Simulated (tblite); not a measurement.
Parent: `[CH2:1]=[CH:2][Si@H:3]([OH:4])[SiH2:5][NH:6][CH3:7]` with C1–C2–Si3–O4 -152°, C2–Si3–O4–H -58°, C2–Si3–Si5–N6 -49°, Si3–Si5–N6–C7 179°, C3H11NOSi2.

The geometries are computed with GFN2-xTB (gas phase). One conformer each, not checked by frequencies here.

```json
{"coordinate of the parent": "C1=C2", "value": "1.324 Å"}
{"coordinate of the parent": "C2–Si3", "value": "1.892 Å"}
{"coordinate of the parent": "Si3–O4", "value": "1.637 Å"}
{"coordinate of the parent": "Si3–Si5", "value": "2.299 Å"}
{"coordinate of the parent": "Si5–N6", "value": "1.719 Å"}
{"coordinate of the parent": "N6–C7", "value": "1.440 Å"}
{"coordinate of the parent": "C1–C2–Si3", "value": "125.3°"}
{"coordinate of the parent": "C2–Si3–O4", "value": "109.4°"}
{"coordinate of the parent": "C2–Si3–Si5", "value": "112.1°"}
{"coordinate of the parent": "O4–Si3–Si5", "value": "109.3°"}
{"coordinate of the parent": "Si3–Si5–N6", "value": "106.5°"}
{"coordinate of the parent": "Si5–N6–C7", "value": "122.4°"}
```

How does the shared frame change in `[CH2:1]=[C:2]([C:3]([NH2:4])=[O:5])[Si@@H:6]([OH:7])[SiH2:8][NH:9][CH3:10]` with C1–C2–C3–N4 32°, C2–C3–N4–H 179° and -1°, C1–C2–Si6–O7 105°, C2–Si6–O7–H 60°, C2–Si6–Si8–N9 -82°, C4H12N2O2Si2? Atoms pair as C1 = C1, C2 = C2, Si3 = Si6, O4 = O7, Si5 = Si8, N6 = N9, C7 = C10 (parent first).

| parent | relative | value in the relative | change |
| --- | --- | --- | --- |
| C1=C2 | C1=C2 | 1.326 Å | +0.002 |
| C2–Si3 | C2–Si6 | 1.913 Å | +0.021 |
| Si3–O4 | Si6–O7 | 1.628 Å | -0.009 |
| Si3–Si5 | Si6–Si8 | 2.295 Å | -0.004 |
| Si5–N6 | Si8–N9 | 1.717 Å | -0.002 |
| N6–C7 | N9–C10 | 1.442 Å | +0.002 |
| C1–C2–Si3 | C1–C2–Si6 | 126.0° | +0.7 |
| C2–Si3–O4 | C2–Si6–O7 | 107.9° | -1.5 |
| C2–Si3–Si5 | C2–Si6–Si8 | 109.7° | -2.4 |
| O4–Si3–Si5 | O7–Si6–Si8 | 114.7° | +5.4 |
| Si3–Si5–N6 | Si6–Si8–N9 | 107.3° | +0.8 |
| Si5–N6–C7 | Si8–N9–C10 | 124.4° | +2.0 |

Of the parent's bonds, C2–Si3 changes most (+0.021 Å). Bonds of the relative outside the shared frame: C2–C3 1.475, C3–N4 1.351, C3=O5 1.225 Å. Point group C1 → C1.

How does the shared frame change in `[CH2:1]=[C:2]([CH3:3])[Si@@H:4]([OH:5])[SiH2:6][NH:7][CH3:8]` with C1–C2–Si4–O5 -9°, C2–Si4–O5–H 67°, C2–Si4–Si6–N7 -32°, Si4–Si6–N7–C8 177°, C4H13NOSi2? Atoms pair as C1 = C1, C2 = C2, Si3 = Si4, O4 = O5, Si5 = Si6, N6 = N7, C7 = C8 (parent first).

```tsv
parent	relative	value in the relative	change
C1=C2	C1=C2	1.326 Å	+0.002
C2–Si3	C2–Si4	1.900 Å	+0.008
Si3–O4	Si4–O5	1.633 Å	-0.004
Si3–Si5	Si4–Si6	2.298 Å	-0.001
Si5–N6	Si6–N7	1.723 Å	+0.004
N6–C7	N7–C8	1.442 Å	+0.002
C1–C2–Si3	C1–C2–Si4	123.1°	-2.2
C2–Si3–O4	C2–Si4–O5	111.5°	+2.1
C2–Si3–Si5	C2–Si4–Si6	111.0°	-1.1
O4–Si3–Si5	O5–Si4–Si6	112.4°	+3.1
Si3–Si5–N6	Si4–Si6–N7	107.5°	+1.0
Si5–N6–C7	Si6–N7–C8	122.8°	+0.4
```

Of the parent's bonds, C2–Si3 changes most (+0.008 Å). Bonds of the relative outside the shared frame: C2–C3 1.500 Å. Point group C1 → C1.

How does the shared frame change in `[CH2:1]=[C:2]([CH:3]=[O:4])[Si@@H:5]([OH:6])[SiH2:7][NH:8][CH3:9]` with C1–C2–C3–O4 180°, C1–C2–Si5–O6 -158°, C2–Si5–O6–H -30°, C2–Si5–Si7–N8 162°, Si5–Si7–N8–C9 53°, C4H11NO2Si2? Atoms pair as C1 = C1, C2 = C2, Si3 = Si5, O4 = O6, Si5 = Si7, N6 = N8, C7 = C9 (parent first).

```csv
parent,relative,value in the relative,change
C1=C2,C1=C2,1.333 Å,+0.009
C2–Si3,C2–Si5,1.909 Å,+0.017
Si3–O4,Si5–O6,1.625 Å,-0.012
Si3–Si5,Si5–Si7,2.297 Å,-0.002
Si5–N6,Si7–N8,1.719 Å,0.000
N6–C7,N8–C9,1.445 Å,+0.005
C1–C2–Si3,C1–C2–Si5,124.6°,-0.7
C2–Si3–O4,C2–Si5–O6,108.7°,-0.7
C2–Si3–Si5,C2–Si5–Si7,111.6°,-0.5
O4–Si3–Si5,O6–Si5–Si7,106.6°,-2.7
Si3–Si5–N6,Si5–Si7–N8,106.1°,-0.4
Si5–N6–C7,Si7–N8–C9,124.1°,+1.7
```

Of the parent's bonds, C2–Si3 changes most (+0.017 Å). Bonds of the relative outside the shared frame: C2–C3 1.459, C3=O4 1.210 Å. Point group C1 → C1.

How does the shared frame change in `[CH2:1]=[C:2]([O:3][SiH3:4])[Si@@H:5]([OH:6])[SiH2:7][NH:8][CH3:9]` with C1–C2–O3–Si4 1°, C1–C2–Si5–O6 121°, C2–Si5–O6–H 58°, C2–Si5–Si7–N8 -30°, Si5–Si7–N8–C9 176°, C3H13NO2Si3? Atoms pair as C1 = C1, C2 = C2, Si3 = Si5, O4 = O6, Si5 = Si7, N6 = N8, C7 = C9 (parent first).

```
    parent    relative  value in the relative  change
     C1=C2       C1=C2                1.323 Å  -0.001
    C2–Si3      C2–Si5                1.906 Å  +0.014
    Si3–O4      Si5–O6                1.632 Å  -0.005
   Si3–Si5     Si5–Si7                2.298 Å  -0.001
    Si5–N6      Si7–N8                1.718 Å  -0.001
     N6–C7       N8–C9                1.441 Å  +0.001
 C1–C2–Si3   C1–C2–Si5                 128.1°    +2.8
 C2–Si3–O4   C2–Si5–O6                 108.6°    -0.8
C2–Si3–Si5  C2–Si5–Si7                 109.7°    -2.4
O4–Si3–Si5  O6–Si5–Si7                 112.5°    +3.2
Si3–Si5–N6  Si5–Si7–N8                 107.9°    +1.4
 Si5–N6–C7   Si7–N8–C9                 123.8°    +1.4
```

Of the parent's bonds, C2–Si3 changes most (+0.014 Å). Bonds of the relative outside the shared frame: C2–O3 1.369, O3–Si4 1.623 Å. Point group C1 → C1.

Time and hardware: 5 timed runs behind this (GFN2-xTB geometry optimisation; inputs of 18 to 22 atoms) took 1 to 5 s of wall time each (median 2.6 s), on one thread of various Arm Neoverse processors. The hosts were shared with other jobs.
